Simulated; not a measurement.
Reactions of FH$_{7}$N$_{2}$OSSi$_{2}$, SMILES `N[SiH](O)S[SiH](N)F`.

Isolated molecules relaxed with PBE0-D4/def2-TZVP; ΔE leaves out vibrations. CBS: MP2 limit from def2 TZ/QZ plus the TZ coupled-cluster correction, frozen cores. This one scheme is used for every species. DFT in def2-TZVPP. def2 core potentials past Kr. For Sn outer-core shells are correlated without core-valence functions, which leaves a few kJ/mol of doubt a bond. Each species was taken in one conformer, which may not be the lowest.

```csv
reaction,PBE0-D4 (kcal/mol),PBE-D4 (kcal/mol),CCSD/CBS(def2) (kcal/mol)
`N[Si@H](F)S[Si@@H](N)O` + `[SiH3]S` → `N[SiH](O)S[SiH3]` + `N[SiH](F)S`,2.3,2.9,0.7
`N[Si@H](F)S[Si@@H](N)O` + `N[SiH](O)F` → `N[Si@H](F)O[Si@@H](N)O` + `N[SiH](F)S`,-10.3,-8.4,-15.2
`N[Si@H](F)S[Si@@H](N)O` + `N[SiH](N)F` → `N[Si@H](F)N[Si@H](N)F` + `N[SiH](O)S`,2.2,3.4,-0.7
`N[Si@H](F)S[Si@@H](N)O` + `[OH][SnH3]` → `N[SiH](F)[O][SnH3]` + `N[SiH](O)S`,-10.8,-8.8,-16.1
`N[Si@H](F)S[Si@@H](N)O` + CH₄ → `C[SiH](N)O` + `N[SiH](F)S`,21.7,22.3,18.9
`N[Si@H](F)S[Si@@H](N)O` + CH₃OH → `CO[SiH](N)O` + `N[SiH](F)S`,-5.1,-3.8,-9.7
`N[Si@H](F)S[Si@@H](N)O` + `C[SiH3]` → `N[SiH](F)C[SiH3]` + `N[SiH](O)S`,17.9,18.6,15.5
`N[Si@H](F)S[Si@@H](N)O` + CH₃SH → `CS[SiH](N)F` + `N[SiH](O)S`,4.6,4.9,2.9
`N[Si@H](F)S[Si@@H](N)O` + `CBO` → `CBO[SiH](N)F` + `N[SiH](O)S`,-3.1,-1.1,-8.3
```

Task: Give the CCSD(T)/CBS values in the same order. (Best estimate.)

Result: the program gave: 1.4, -13.5, 0.2, -14.7, 20.2, -8.3, 16.4, 3.6, -6.5 kcal/mol.

Largest T1 diagnostic: 0.014, for `[OH][SnH3]`.

Wall times of runs on species here (5 to 14 atoms): PBE-D4/def2-TZVPP single point (21 runs), 0.3 to 13 s each on 2 to 4 threads, plus one NVIDIA H100 GPU for 4 of the runs; PBE0-D4/def2-TZVP vibrational analysis (14 runs), 1.7 s to 2.9 min each on 2 to 4 threads. They ran on various AMD EPYC, Arm Neoverse and Intel Xeon processors (where recorded). Some hosts and some GPUs were shared with other jobs. The program was a development build.
